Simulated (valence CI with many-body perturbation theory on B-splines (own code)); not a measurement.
The numbers below are computed, except where a source is named.
**Energy levels of Ds²⁷⁺**

Level of theory: valence CI with perturbative core correlation (CI+MBPT): five valence electrons over a frozen Dirac-Fock core [Xe] 4f14 5d10, radial functions for each j: 7 s, 7 p, 7 d, 7 f, 4 g, 2 h, with the one-electron correlation potential Σ1, the two-electron term Σ2, the three-electron term Σ3, Breit, model QED; selected CI, second order for the rest, scaled by the run's own slope (own B-spline code, finite nucleus).

No measured spectrum was set against this ion. As an estimate, large intervals hold to a few tenths of a per cent, small ones and those within an open d or f shell to about a per cent. Among the levels kept, up to 960 cm⁻¹ of a level comes from second order outside the variational space, and about a tenth of that is noise between levels of different J, which matters for small intervals. The start configuration was taken from a lighter ion of the sequence.

Levels 91 to 135 of 203, with energies above the lowest level, (5f5/2^4 6s) J=7/2. "Leading %" is the weight of the configuration and term that name the level; weights of strongly mixed levels are sums over their largest components and can fall short. In the jj column 3d3/2^4 stands for four electrons in 3d with j = 3/2.

| No. | Configuration | Term | J | E (cm⁻¹) | Leading % | g | Second component | Leading jj |
| --- | --- | --- | --- | --- | --- | --- | --- | --- |
| 91 | 5f4 6s | 4G | 7/2 | 136810 | 33 | 0.974 | 21 % 5f4 6s 4H | 5f5/2^2 5f7/2^2 6s (87 %) |
| 92 | 5f5 | 6H° | 11/2 | 137680 | 32 | 1.049 | 26 % 5f5 4K° | 5f5/2^3 5f7/2^2 (69 %) |
| 93 | 5f3 6s2 | 2H° | 9/2 | 137730 | 38 | 1.084 | 29 % 5f3 6s2 4F° | 5f5/2 5f7/2^2 6s^2 (88 %) |
| 94 | 5f5 | 4F° | 3/2 | 137890 | 51 | 0.735 | 29 % 5f5 6F° | 5f5/2^3 5f7/2^2 (90 %) |
| 95 | 5f3 6s2 | 4F° | 7/2 | 137920 | 33 | 1.081 | 23 % 5f3 6s2 2G° | 5f5/2 5f7/2^2 6s^2 (58 %) |
| 96 | 5f4 6s | 4F | 3/2 | 138250 | 45 | 0.589 | 17 % 5f4 6s 6G | 5f5/2^2 5f7/2^2 6s (81 %) |
| 97 | 5f4 6s | 4F | 5/2 | 138950 | 42 | 0.932 | 25 % 5f4 6s 4G | 5f5/2^2 5f7/2^2 6s (72 %) |
| 98 | 5f4 6s | 4L | 17/2 | 139370 | 52 | 1.061 | 30 % 5f4 6s 2L | 5f5/2^2 5f7/2^2 6s (96 %) |
| 99 | 5f4 6s | 4F | 9/2 | 140160 | 27 | 1.141 | 13 % 5f4 6s 2G | 5f5/2^2 5f7/2^2 6s (86 %) |
| 100 | 5f4 6s | 4H | 11/2 | 140270 | 45 | 1.095 | 25 % 5f4 6s 4I | 5f5/2^2 5f7/2^2 6s (86 %) |
| 101 | 5f5 | 2P° | 1/2 | 141890 | 57 | 0.296 | 33 % 5f5 6F° | 5f5/2^3 5f7/2^2 (82 %) |
| 102 | 5f5 | 6H° | 13/2 | 142000 | 35 | 1.053 | 33 % 5f5 4L° | 5f5/2^3 5f7/2^2 (80 %) |
| 103 | 5f4 6s | 4I | 13/2 | 142070 | 49 | 1.102 | 25 % 5f4 6s 4H | 5f5/2^2 5f7/2^2 6s (94 %) |
| 104 | 5f3 6s2 | 4D° | 7/2 | 142180 | 31 | 1.203 | 12 % 5f5 2G° | 5f5/2^2 5f7/2 6s^2 (31 %) |
| 105 | 5f3 6s2 | 2H° | 11/2 | 143270 | 60 | 1.074 | 11 % 5f3 6s2 4G° | 5f5/2 5f7/2^2 6s^2 (78 %) |
| 106 | 5f4 6s | 4F | 3/2 | 143390 | 34 | 1.027 | 30 % 5f4 6s 4P | 5f5/2^2 5f7/2^2 6s (97 %) |
| 107 | 5f3 6s2 | 4I° | 15/2 | 144270 | 34 | 1.072 | 27 % 5f3 6s2 2L° | 5f5/2 5f7/2^2 6s^2 (52 %) |
| 108 | 5f4 6s | 2L | 15/2 | 144520 | 46 | 0.995 | 26 % 5f4 6s 4L | 5f5/2^2 5f7/2^2 6s (90 %) |
| 109 | 5f3 6s2 | 4S° | 3/2 | 144530 | 32 | 1.276 | 28 % 5f3 6s2 2D° | 5f5/2 5f7/2^2 6s^2 (87 %) |
| 110 | 5f4 6s | 4F | 7/2 | 145540 | 41 | 1.191 | 25 % 5f4 6s 4D | 5f5/2^2 5f7/2^2 6s (78 %) |
| 111 | 5f5 | 4M° | 17/2 | 145970 | 53 | 1.020 | 18 % 5f5 4L° | 5f5/2^3 5f7/2^2 (97 %) |
| 112 | 5f3 6s2 | 2G° | 7/2 | 146130 | 21 | 1.063 | 14 % 5f5 6F° | 5f5/2^3 5f7/2^2 (39 %) |
| 113 | 5f4 6s | 4M | 17/2 | 147860 | 33 | 1.006 | 29 % 5f4 6s 2M | 5f5/2^2 5f7/2^2 6s (91 %) |
| 114 | 5f4 6s | 4S | 3/2 | 148770 | 32 | 1.176 | 27 % 5f4 6s 4F | 5f5/2^2 5f7/2^2 6s (81 %) |
| 115 | 5f4 6s | 2P | 1/2 | 149150 | 47 | 0.922 | 23 % 5f4 6s 4P | 5f5/2^2 5f7/2^2 6s (89 %) |
| 116 | 5f4 6s | 4F | 5/2 | 149300 | 32 | 0.949 | 25 % 5f4 6s 4G | 5f5/2^2 5f7/2^2 6s (95 %) |
| 117 | 5f5 | 4G° | 7/2 | 149830 | 36 | 1.012 | 14 % 5f5 6H° | 5f5/2^3 5f7/2^2 (78 %) |
| 118 | 5f3 6s2 | 2D° | 5/2 | 149880 | 28 | 1.138 | 16 % 5f5 2D° | 5f5/2^3 5f7/2^2 (41 %) |
| 119 | 5f4 6s | 2H | 9/2 | 150130 | 23 | 0.998 | 22 % 5f4 6s 4H | 5f5/2^2 5f7/2^2 6s (93 %) |
| 120 | 5f4 6s | 2F | 7/2 | 150370 | 26 | 1.132 | 14 % 5f4 6s 2G | 5f5/2^2 5f7/2^2 6s (86 %) |
| 121 | 5f4 6s | 4I | 15/2 | 150620 | 41 | 1.090 | 21 % 5f4 6s 2L | 5f5/2^2 5f7/2^2 6s (95 %) |
| 122 | 5f4 6s | 4H | 13/2 | 150800 | 23 | 1.130 | 16 % 5f4 6s 4K | 5f5/2^2 5f7/2^2 6s (74 %) |
| 123 | 5f4 6s | 2I | 11/2 | 151230 | 30 | 1.010 | 15 % 5f4 6s 2H | 5f5/2^2 5f7/2^2 6s (81 %) |
| 124 | 5f5 | 6F° | 9/2 | 151730 | 19 | 1.054 | 19 % 5f5 2H° | 5f5/2^3 5f7/2^2 (48 %) |
| 125 | 5f4 6s | 2G | 9/2 | 151840 | 27 | 1.111 | 19 % 5f4 6s 4G | 5f5/2^2 5f7/2^2 6s (64 %) |
| 126 | 5f5 | 4H° | 9/2 | 154600 | 22 | 1.004 | 20 % 5f5 4G° | 5f5/2^3 5f7/2^2 (75 %) |
| 127 | 5f4 6s | 4G | 5/2 | 154620 | 27 | 0.988 | 23 % 5f4 6s 4F | 5f5/2^2 5f7/2^2 6s (90 %) |
| 128 | 5f4 6s | 4H | 9/2 | 154780 | 22 | 1.154 | 21 % 5f4 6s 4F | 5f5/2^2 5f7/2^2 6s (89 %) |
| 129 | 5f4 6s | 4H | 13/2 | 154900 | 23 | 1.088 | 16 % 5f4 6s 4K | 5f5/2^2 5f7/2^2 6s (92 %) |
| 130 | 5f4 6s | 4M | 21/2 | 155220 | 59 | 1.102 | 40 % 5f4 6s 2N | 5f5/2^2 5f7/2^2 6s (90 %) |
| 131 | 5f3 6s2 | 2D° | 5/2 | 155260 | 35 | 1.142 | 11 % 5f5 2F° | 5f5/2 5f7/2^2 6s^2 (47 %) |
| 132 | 5f4 6s | 4G | 7/2 | 155950 | 25 | 1.013 | 21 % 5f4 6s 4H | 5f5/2^2 5f7/2^2 6s (86 %) |
| 133 | 5f5 | 4L° | 15/2 | 156000 | 49 | 1.004 | 22 % 5f5 4K° | 5f5/2^3 5f7/2^2 (94 %) |
| 134 | 5f3 6s2 | 2H° | 11/2 | 157510 | 16 | 1.079 | 14 % 5f3 6s2 4G° | 5f5/2^3 5f7/2^2 (48 %) |
| 135 | 5f5 | 4P° | 3/2 | 157600 | 31 | 1.491 | 18 % 5f5 6P° | 5f5/2^3 5f7/2^2 (82 %) |

Where two levels of one J and parity lie close, their mixing, g and order are uncertain.

Time and hardware: the calculation behind this needed 23 min on one thread of Intel Xeon at 2.3 GHz. The host was shared, so the time is rough.
